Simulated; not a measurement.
Reactions of ClGaH4Si (`[SiH3][GaH][Cl]`).

Gas-phase electronic energies from the program, PBE0-D4/def2-TZVP geometries. CBS: MP2 limit from def2 TZ/QZ plus the TZ coupled-cluster correction, frozen cores. This one scheme is used for every species. DFT in def2-TZVPP. B3LYP here is the variant with VWN-RPA as its local correlation; programs differ in this. def2 core potentials past Kr. For Ga, Se, Te outer-core shells are correlated without core-valence functions, which leaves a few kJ/mol of doubt a bond. Scalar relativity is left out up to krypton. Each species was taken in one conformer, which may not be the lowest.

| reaction | CCSD/CBS(def2) (kJ/mol) | B3LYP-D4 (kJ/mol) | PBE-D4 (kJ/mol) | CCSD(T)/CBS(def2) (kJ/mol) |
| --- | --- | --- | --- | --- |
| `[SiH3][GaH][Cl]` + `[SiH3][SeH]` → `[SiH3][Se][GaH][Cl]` + SiH₄ | -95 | -92 | -83 | -96 |
| `[SiH3][GaH][Cl]` + `BC1=CCO1` → `[BH2][GaH][SiH3]` + `ClC1=CCO1` | 232 | 234 | 217 | 230 |
| `[SiH3][GaH][Cl]` + H–F → `[F][GaH][Cl]` + SiH₄ | -66 | -70 | -56 | -64 |
| `[SiH3][GaH][Cl]` + H–F → `[F][GaH][SiH3]` + HCl | 36 | 29 | 31 | 37 |
| `[SiH3][GaH][Cl]` + `CCNC` → `CC[N](C)[GaH][Cl]` + SiH₄ | -33 | -30 | -20 | -37 |
| `[SiH3][GaH][Cl]` + `CC(N)S` → `CC(S)N[SiH3]` + `[Cl][GaH2]` | -32 | -33 | -19 | -31 |
| `[SiH3][GaH][Cl]` + `N[SiH](F)S` → `[F][GaH][Cl]` + `N[SiH]([SiH3])S` | 98 | 92 | 83 | 95 |
| `[SiH3][GaH][Cl]` + `C#[C][GaH][CH3]` → `C#[C][GaH][Cl]` + `[CH3][GaH][SiH3]` | 13 | 14 | 13 | 13 |
| `[SiH3][GaH][Cl]` + `O=C[TeH]` → `O=C[Te][SiH3]` + `[Cl][GaH2]` | -37 | -33 | -32 | -38 |

Largest T1 diagnostic: 0.016, for `O=C[TeH]`.

Wall-clock times of runs on species here (2 to 15 atoms): PBE-D4/def2-TZVPP single point (23 runs), 0.2 to 15 s each on 2 to 4 threads, plus one NVIDIA H100 GPU for one of the runs; PBE0-D4/def2-TZVP vibrational analysis (20 runs), 1.2 s to 7.9 min each on 2 to 4 threads, plus one NVIDIA H100 GPU for one of the runs. They ran on various AMD EPYC, Arm Neoverse and Intel Xeon processors (where recorded). Some hosts and some GPUs were shared, so the times are rough. The program was a development build.
